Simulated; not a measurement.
Candidate structures and what became of them. ZrF4. Multiplicity 3 throughout.

Atoms are numbered as in this geometry, which each start damages in one way:

```xyz
5

Zr     0.0000     0.0000     0.0000
F      1.1997     0.8658    -1.1027
F      0.9106    -1.1602     1.1089
F     -1.2049    -0.9485    -1.0264
F     -0.9053     1.2428     1.0201
```
Charge 0, spin multiplicity 3.

Level of theory: PBE/def2-TZVP with def2 ECPs, unrestricted.

```csv
,start,first stationary point,final structure,point group,ΔE (kcal/mol)
A,bond Zr1-F2 stretched by 0.5 A,minimum,same bonds,C2v,0.0
B,positions of Zr1 and F3 exchanged,minimum,same bonds,C2v,0.0
C,all coordinates scaled by 0.88,minimum,same bonds,C2v,0.0
D,bond Zr1-F5 stretched by 0.9 A,minimum,same bonds,C2v,0.0
```

ΔE is the electronic energy of the final structure above the lowest one found. Bonds are judged by distance (1.2 times the sum of covalent radii, 1.32 for bridging hydrogen, 1.5 where pieces are held stiffly; atoms across a flat four-ring of two O, N, S or halogen bridges, and doubly bridged s-block atoms, are not joined). An optimiser finds the nearest stationary point, so a lower structure may exist.
Spin–orbit coupling is left out, which matters for heavy atoms. The multiplicity was held at 3, so the C2v structure belongs to an excited state, with an electron moved from fluorine to zirconium. The ground state of ZrF4 (d0) is the closed-shell tetrahedral singlet, which was not computed here.
